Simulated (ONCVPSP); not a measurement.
## Eu (Z = 63): ONCV pseudisation with PW91, scalar-relativistic reference atom.

| Quantity | Value |
| --- | --- |
| Element | Eu (Z = 63) |
| Generator | ONCVPSP 4.0.1 |
| Type | optimised norm-conserving Vanderbilt (ONCV) |
| Functional | PW91 |
| Relativity | scalar-relativistic |
| Frozen core | [Kr] 4d10 4f7 |
| Valence charge | 10 |
| Reference configuration | 5s2 5p6 6s1.75 6p0.25 |
| Partial waves | 5s+6s: rc 2.55 bohr, ncon 3, nbas 7, qcut 3.9 1/bohr, 2 projectors; 5p+6p: rc 2.80 bohr, ncon 4, nbas 8, qcut 5 1/bohr, 2 projectors; d scattering state at 0.18 Ha: rc 2.90 bohr, ncon 4, nbas 9, qcut 3 1/bohr, 3 projectors, debl 1.8 Ha |
| Local potential | polynomial inside 2.40 bohr (lpopt 5, dvloc0 0 Ha) |
| Core correction | Teter function fitted to the true core (icmod 2), fcfact 0.65 |

All-electron outer shells of the reference configuration (PW91, scalar-relativistic, ld1.x):

```json
{"shell": "5s", "level (eV)": "-45.07", "outermost node (bohr)": "0.67", "outermost maximum (bohr)": "1.23"}
{"shell": "5p", "level (eV)": "-24.17", "outermost node (bohr)": "0.72", "outermost maximum (bohr)": "1.41"}
{"shell": "6s", "level (eV)": "-3.86", "outermost node (bohr)": "1.66", "outermost maximum (bohr)": "3.60"}
{"shell": "4f", "level (eV)": "-3.12", "outermost node (bohr)": "–", "outermost maximum (bohr)": "0.60"}
{"shell": "6p", "level (eV)": "-1.39", "outermost node (bohr)": "2.02", "outermost maximum (bohr)": "4.86"}
```

Task: Does the generator finish with these settings?

Result: No. ONCVPSP 4.0.1 stopped with "sratom123: lschfb convergence ERROR n,l,iter= 4 3 4": the all-electron bound-state solver failed for one shell.

The ONCVPSP run behind this lasted 0.08 s of wall time on one thread (processor not recorded).
